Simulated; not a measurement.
Species: the mendelevium ion Md+. Configuration: [Rn] 5f12 7s1 7p1 (not the ground configuration).

Method: scalar-relativistic Kohn-Sham, PBE, spin-polarised, spherical densities, finite nucleus; open shells are filled with parallel spins first (spin-orbit coupling, left out, can overturn this in heavy ions); Fermi nuclear charge, rms radius 5.89 fm (estimated from 0.836 A^(1/3) + 0.57 fm); computed with a radial shooting solver on a logarithmic mesh with Libxc functionals.

Energy parts (hartree):
total: -35607.8285
kinetic: 43749.6707
electron-nucleus: -91824.8871
Hartree: 13027.6980
exchange-correlation: -560.3101

Orbitals (lengths in bohr, moments of r in powers of bohr; r(max) is where P^2 peaks; r(90%) holds 90 % of the orbital's charge):
orbital	occ.	eigenvalue (hartree)	<r^4>	<r^2>	r(max)	r(90%)
1s up	1	-5373.674	1.171e-07	0.0001988	0.006776	0.0221
1s down	1	-5373.673	1.171e-07	0.0001988	0.006776	0.0221
2s up	1	-1043.136	0.00001525	0.002931	0.04154	0.0777
2s down	1	-1043.135	0.00001525	0.002931	0.04154	0.0777
2p up	3	-834.6777	0.00001547	0.002774	0.03660	0.0779
2p down	3	-834.6769	0.00001547	0.002774	0.03660	0.0779
3s up	1	-271.3646	0.0005362	0.01883	0.1184	0.189
3s down	1	-271.3532	0.0005362	0.01883	0.1184	0.189
3p up	3	-214.6977	0.0006937	0.02105	0.1237	0.202
3p down	3	-214.6854	0.0006937	0.02105	0.1237	0.202
3d up	5	-172.4385	0.0005440	0.01770	0.1016	0.190
3d down	5	-172.4287	0.0005439	0.01770	0.1016	0.190
4s up	1	-73.09362	0.01034	0.08519	0.2626	0.393
4s down	1	-73.08613	0.01034	0.08519	0.2627	0.393
4p up	3	-54.65528	0.01517	0.1023	0.2854	0.433
4p down	3	-54.64902	0.01517	0.1023	0.2855	0.433
4d up	5	-38.55090	0.01860	0.1105	0.2879	0.457
4d down	5	-38.54384	0.01859	0.1105	0.2879	0.457
4f up	7	-22.37176	0.01866	0.1040	0.2458	0.459
4f down	7	-22.36067	0.01864	0.1040	0.2458	0.459
5s up	1	-17.27121	0.1665	0.3457	0.5333	0.783
5s down	1	-17.23782	0.1661	0.3453	0.5331	0.782
5p up	3	-11.34246	0.2849	0.4480	0.5983	0.897
5p down	3	-11.30043	0.2842	0.4474	0.5979	0.896
5d up	5	-5.80069	0.5428	0.6018	0.6658	1.06
5d down	5	-5.75260	0.5423	0.6013	0.6653	1.06
6s up	1	-2.81118	3.921	1.651	1.113	1.73
6s down	1	-2.76857	3.949	1.657	1.114	1.73
6p up	3	-1.42605	10.78	2.669	1.355	2.23
6p down	3	-1.39126	10.75	2.671	1.358	2.23
5f up	7	-0.76292	3.618	1.310	0.7995	1.65
5f down	5	-0.71510	3.672	1.320	0.7990	1.66
7s up	1	-0.46833	193.9	11.49	2.835	4.61
7s down	0	-0.41817	176.6	10.99	2.806	4.49
7p up	1	-0.26506	650.4	20.97	3.832	6.24

The highest occupied level is 7p up at -7.213 eV. The configuration is held as typed, so some empty levels lie below it. The electron density at the nucleus is 1.496e+07 e/bohr^3 (large components only). The spin density at the nucleus is 423.4 e/bohr^3 (1s 1.0, 2s -1.2, 3s -11.8, 4s 11.3, 5s -36.4, 6s 26.7, 7s 433.7).

The run behind this took 0.4 s of wall time on one thread (processor not recorded).
